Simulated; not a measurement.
Reactions of AlClH$_{2}$S$_{2}$ (`[SH][Al]([SH])[Cl]`).

Computed with an electronic-structure code on PBE0-D4/def2-TZVP structures; ΔE is electronic, products minus reactants. CBS: MP2 limit from def2 TZ/QZ plus the TZ coupled-cluster correction, frozen cores. This one scheme is used for every species. DFT in def2-TZVPP. def2 core potentials past Kr. For Ge, In, Se outer-core shells are correlated without core-valence functions, which leaves a few kJ/mol of doubt a bond. Scalar relativity is left out up to krypton. Each species was taken in one conformer, which may not be the lowest.

```csv
reaction,r2SCAN-D4 (kJ/mol),CCSD/CBS(def2) (kJ/mol)
`[SH][Al]([SH])[Cl]` + `C[N](C)[In]([NH2])[Cl]` → `[NH2][Al]([SH])[Cl]` + `C[N](C)[In]([SH])[Cl]`,-65,-64
`[SH][Al]([SH])[Cl]` + `CCCF` → `[F][Al]([SH])[Cl]` + `CCCS`,-88,-98
`[SH][Al]([SH])[Cl]` + `[CH3][GeH]([OH])[SeH]` → `[CH3][Al]([SH])[Cl]` + `[OH][GeH]([SH])[SeH]`,47,54
`[SH][Al]([SH])[Cl]` + `O=C=N[SiH2]F` → `[F][Al]([SH])[SH]` + `O=C=N[SiH2]Cl`,24,25
`[SH][Al]([SH])[Cl]` + `N[SiH2][SiH](N)O` → `[NH2][Al]([SH])[Cl]` + `N[SiH2][SiH](O)S`,9,11
```

(1) Give the CCSD(T)/CBS values in the same order. (Best estimate.)

Largest T1 diagnostic: 0.015, for `O=C=N[SiH2]F`.

## Answers

(1) Computed: -62, -98, 53, 24, 11 kJ/mol.

Wall-clock times of runs on species here: PBE0-D4/def2-TZVP vibrational analysis (10 runs), 47 s to 3 min each. They ran on 2 to 4 threads of various AMD EPYC, Arm Neoverse and Intel Xeon processors (where recorded). Some shared hosts; development build.
